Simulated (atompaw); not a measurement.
# einsteinium: PAW (atompaw) pseudisation with PBE, scalar-relativistic reference atom.

```json
{"Element": "Es (Z = 99)", "Generator": "atompaw 4.2.0.5", "Type": "PAW", "Functional": "PBE", "Relativity": "scalar-relativistic", "Frozen core": "[Xe] 4f14 5d10 6s2", "Valence charge": "19", "Reference configuration": "5f11 6p6 6d0 7s1.5 7p0 (charge +0.5)", "Partial waves": "7s (bound): rc 3.00 bohr; 7s channel at 3.45 Ry: rc 3.00 bohr; 6p (bound): rc 2.45 bohr; 7p (bound, empty): rc 2.70 bohr; 6d (bound, empty): rc 3.00 bohr; 6d channel at 0.4 Ry: rc 3.00 bohr; 5f (bound): rc 0.85 bohr; 5f channel at 4.2 Ry: rc 0.85 bohr", "Local potential": "troulliermartins scheme with l = 4 at 0 Ry, radius 2.65 bohr", "Core correction": "smooth core density matched at 2.65 bohr", "Augmentation charge": "besselshape compensation charge, radius 2.30 bohr; PAW radius 3.00 bohr; waves and projectors: custom rrkj vanderbiltortho"}
```

All-electron outer shells of the reference configuration (PBE, scalar-relativistic, ld1.x):

```tsv
shell	level (eV)	outermost node (bohr)	outermost maximum (bohr)
5d	-134.68	0.38	0.69
6s	-61.40	0.67	1.17
6p	-27.76	0.77	1.43
5f	-7.74	0.38	0.84
7s	-6.64	1.53	3.13
6d	-3.32	0.93	2.32
7p	-2.87	2.01	4.62
```

Does the generator finish with these settings?

Yes, a potential is produced.

Estimate the cutoffs (Ry, on a coarse ladder) from which the occupation-weighted sum of valence levels, in a spherical-Bessel basis at the reference potential, stays within 10 and 1 mRy of its value at 400 Ry.

260 Ry and over 300 Ry.

Does the potential have ghost states?

Ghost state, extra bound levels that the all-electron valence spectrum of the same l lacks: s at -35.4 eV. A true bound ghost makes a file unfit for plane-wave use. The logarithmic derivative shows an extra or strongly shifted pseudo pole above the reference energy (f near 0.86 Ry).

Is the overlap operator S = 1 + Σ q|β⟩⟨β| positive definite (Bessel basis up to 400 Ry)?

Barely: its lowest eigenvalue is 0.013 (p channel).

Which valence shell sets the plane-wave cutoff?

5f: its level needs 260 Ry to come within 1 mRy, against 15 Ry for 6p.

Cost: the atompaw run behind this took 11 s of wall time on one thread (processor not recorded).
